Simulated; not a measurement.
`O[SiH]1BC1`. The species carries charge 0 and has multiplicity 1.

Cartesian coordinates in Å:
```
O 0.743 1.833 -0.036
Si 0.777 0.228 0.317
B 0.240 -1.164 -0.833
C -1.013 -0.539 -0.354
H 0.683 2.436 0.707
H 1.219 0.089 1.733
H 0.502 -2.307 -1.022
H -1.246 0.530 -0.420
H -1.906 -1.105 -0.092
```

Question: List the harmonic frequencies (cm⁻¹, unscaled) at PBE0-D4/def2-TZVP. (An estimate is asked.)

Answer: Computed: 206, 257, 304, 323, 506, 578, 621, 729, 787, 828, 864, 887, 959, 1033, 1193, 1453, 2189, 2696, 3077, 3144, 3907.

Question: Is this a minimum?

Answer: Yes, all 21 modes are real.

Question: Give the ideal-gas thermochemistry at 298.15 K and 1 bar (rigid rotor, harmonic oscillator; point group C1, symmetry number 1).

Answer: Zero-point energy 158.7 kJ/mol; H(298) − E = 176.1 kJ/mol; entropy 304.0 J/(mol·K), of which translation 162.2, rotation 103.2, vibration 38.6; G(298) − E = 85.5 kJ/mol.

Question: And at 400, 500, 600, 800 and 1000 K?

Answer: 
```tsv
T (K)	H − E (kJ/mol)	S (J/mol/K)	G − E (kJ/mol)
400	186.7	334.3	53.0
500	198.7	361.1	18.2
600	212.0	385.2	-19.2
800	241.2	427.1	-100.5
1000	273.0	462.6	-189.6
```

Wall-clock times of runs on this molecule (9 atoms): PBE0-D4/def2-TZVP relaxation, 30 s; PBE0-D4/def2-TZVP vibrational analysis, 1.8 min. They ran on 2 threads of Arm Neoverse V2. The hosts were shared with other jobs. The program was a development build.
